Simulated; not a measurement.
## A basis-limit estimate, worked out

An elementary step of CH$_{6}$AlFOS, closed shell (CH₄AlFS ([CH3][Al]([F])[SH]) + H₂O → CH₄AlFO ([CH3][Al]([OH])[F]) + H₂S (still joined by a long Al–S bond); bonds formed: S2–H5; dative contacts that become bonds: Al1–O6; bonds broken: H5–O6; bonds weakened to dative contacts: Al1–S2). “Start” is the structure reached by relaxing down from the saddle towards the reactants; PBE0-D4/def2-TZVP structures. The saddle:

Al1  (-0.164, -0.133, 0.370)
S2  (1.137, 1.901, 0.062)
C3  (-1.507, -0.433, -0.989)
F4  (-0.535, -0.188, 1.992)
H5  (1.794, 0.506, 0.099)
O6  (1.485, -0.831, 0.110)
H7  (1.234, 2.059, 1.394)
H8  (-1.103, -0.278, -1.993)
H9  (-1.892, -1.456, -0.944)
H10  (-2.359, 0.241, -0.865)
H11  (1.910, -1.389, 0.764)
(Å)

Basis: def2-TZVPP and def2-QZVPP; cores frozen in the correlated methods.

Energies in eV:

| quantity | saddle | start |
| --- | --- | --- |
| Hartree–Fock, triple zeta (X = 3) | -23275.60100 | -23276.63803 |
| Hartree–Fock, quadruple zeta (X = 4) | -23276.39391 | -23277.42916 |
| MP2 correlation, X = 3 | -26.27526 | -25.82315 |
| MP2 correlation, X = 4 | -28.43865 | -27.99548 |
| CCSD(T) correlation, X = 3 | -28.26409 | -27.87065 |

(1) Work out the barrier at the basis limit: extrapolate Hartree–Fock as E(X) = E∞ + A exp(−7.88 √X) and the MP2 correlation as E(X) = E∞ + B X^−2.97 (the exponents that Neese and Valeev fitted for def2-TZVPP and QZVPP), then add CCSD(T) − MP2 in triple zeta.

No T1 diagnostic of these runs exceeds 0.012.

Results:

(1) Each step is linear, so take the differences first (saddle − start): Hartree–Fock 1.03703 (X = 3) and 1.03525 (X = 4); MP2 correlation -0.45211 and -0.44317; CCSD(T) correlation -0.39344.
Two points give E∞ = E(4) + w [E(4) − E(3)], with w = 1/(exp(7.88 (2 − √3)) − 1) = 0.1377 for Hartree–Fock and w = 1/((4/3)^2.97 − 1) = 0.7407 for the correlation.
Hartree–Fock: 1.03525 + 0.1377 × (-0.00178) = 1.0350 eV.
MP2 correlation: -0.44317 + 0.7407 × 0.00894 = -0.4365 eV.
CCSD(T) − MP2: -0.39344 − (-0.45211) = 0.0587 eV.
Sum: 1.0350 + (-0.4365) + 0.0587 = 0.6572 eV, or 15.16 kcal/mol. Plain CCSD(T) in triple zeta gives 0.6436 eV, so the larger basis shifts the result by 0.0136 eV.

Labels in which every atom is bracketed show which atoms are joined, not bond orders.

For scale, one of the runs: CCSD(T)/def2-TZVPP, 261 basis functions, launched by `dft run in.yaml --threads 8 --pin off --events-out ev --progress --plain --max-ram 19148MiB`. The run took 21 s on 8 CPU threads of an Intel Xeon 6975P-C (shared host), with 6.6 GiB of host memory at its peak.
